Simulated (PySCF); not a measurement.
## What settings do to a single point of Gd(HCS2)3

The sound run of Gd(HCS2)3 (singlet in the valence; each metal's 4f electrons, 7 of them, lie in its core potential, out of spins and levels) uses PySCF 2.14.0, RKS B3LYP, Gd lcecp-1-SVP with ECP53, S def2-SVP, C def2-SVP, H def2-SVP; non-relativistic Hamiltonian with scalar-relativistic core potentials where named; density fitting; no spin-orbit coupling, grid (50, 194), threshold 1e-8 Eh and 55 cycles, at the relaxed geometry:

```xyz
13

Gd    0.0000    0.0000    0.0000
S     2.4047   -0.5650    1.4146
S     2.4047    0.5650   -1.4146
C     3.1461    0.0000    0.0000
H     4.2480    0.0000    0.0000
S    -0.7130    2.3651    1.4146
S    -1.6917    1.8000   -1.4147
C    -1.5730    2.7246    0.0000
H    -2.1240    3.6789    0.0000
S    -1.6917   -1.8000    1.4147
S    -0.7131   -2.3651   -1.4146
C    -1.5731   -2.7246    0.0000
H    -2.1240   -3.6789    0.0000
```

There Gd1 has a Mulliken charge of 1.00 e and the dipole about the centre of mass is 0.00 D. Each run below changes one thing and starts from free metal ions and neutral atoms unless it says otherwise; with 55 cycles, smearing, a level shift and second-order steps follow where DIIS fails, and their cycles count. Energy shifts count from the sound run. On f atoms grids over 110 angular points are at least (60, 302).

```tsv
change	outcome	cycles	energy shift (eV)	largest force component (eV/Å)	charge on Gd1 (e)	dipole about the centre of mass (D)
all coordinates × 1.05	converged	9	1.06	2.24	1.06	0.00
grid (40, 110)	converged	9	0.0230	0.06	1.00	0.01
cycle limit 5	not converged	5	–	–	–	–
```

**Question.** How does the run with this change end: start from the bare core Hamiltonian, limit 56 cycles?

**Answer.** outcome converged, cycles 18, energy shift (eV) 0.0000, largest force component (eV/Å) 0.01, charge on Gd1 (e) 1.00, dipole about the centre of mass (D) 0.00.

Forces carry noise of the integration grid, about 0.01 to 0.03 eV/Å.

An lcecp potential fixes the number of 4f electrons, so in runs with it no electron can move into or out of that shell.

Run times: 6 timed runs behind this (inputs of 13 atoms; 1 unconverged or failed) lasted 5.7 s to 2.9 min of wall time each (median 18 s), on 4 threads of Arm Neoverse V2. The hosts were shared with other jobs, which can slow a run.
